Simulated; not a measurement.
Molecule: H₄O₂ (charge +1, doublet). It need not be the lowest isomer of its formula. SMILES: [OH3+].[OH]
Geometry from a B3LYP-D3(BJ)/def2-TZVP optimisation:
```xyz
6

O     -1.1516    -0.0702     0.1397
H     -0.0897    -0.0508    -0.0059
H     -1.4965     0.6298     0.7235
H     -1.5405    -0.9373     0.3526
O      1.3123     0.1595    -0.1707
H      1.8413    -0.3556    -0.8223
```
Charge +1, spin multiplicity 2.

Property: vertical electron affinity (to the singlet state of charge +0; a negative value means that the extra electron is unbound and the number depends on the basis; each state is the SCF solution reached for its spin), in eV. Valence correlation only, unless marked. Open shells are spin-unrestricted. Spin-orbit coupling is left out. No relativistic terms. CBS(X,Y): correlation extrapolated as X^-3; Hartree-Fock from the larger set. [CCSD(T)-MP2]/basis is that difference in the basis named.

```csv
level,program,vertical electron affinity (eV),minus last row
HF/aug-cc-pVDZ,unnamed code,6.63,-2.03
HF/def2-SVPD,unnamed code,6.69,-1.97
HF/aug-cc-pVQZ,unnamed code,6.58,-2.08
SVWN5/def2-TZVPD,unnamed code,9.15,0.49
r2SCAN/def2-TZVPD,unnamed code,8.45,-0.21
B3LYP/def2-TZVPD,unnamed code,8.64,-0.02
CAM-B3LYP/def2-TZVPD,unnamed code,8.61,-0.05
MP2/aug-cc-pVTZ,unnamed code,8.82,0.16
RI-MP2/aug-cc-pVTZ,unnamed code,8.82,0.16
RI-MP2/aug-cc-pVQZ,unnamed code,8.88,0.22
RI-MP2/def2-TZVPPD,unnamed code,8.77,0.11
RI-MP2/def2-QZVPPD,unnamed code,8.85,0.19
SCS-MP2/def2-TZVPPD,unnamed code,8.61,-0.05
CCSD/aug-cc-pVDZ,unnamed code,8.31,-0.35
CCSD/def2-SVPD,unnamed code,8.32,-0.34
CCSD/aug-cc-pVTZ,unnamed code,8.39,-0.27
CCSD/def2-TZVPPD,unnamed code,8.34,-0.32
CCSD(T)/aug-cc-pVTZ,unnamed code,8.55,-0.11
CCSD(T)/def2-TZVPPD,unnamed code,8.50,-0.16
"RI-MP2/CBS(aug-cc-pVTZ,aug-cc-pVQZ)+[CCSD(T)-MP2]/aug-cc-pVDZ",unnamed code,8.67,0.01
"RI-MP2/CBS(aug-cc-pVTZ,aug-cc-pVQZ)+[CCSD(T)-MP2]/aug-cc-pVTZ",unnamed code,8.66,0.00
```
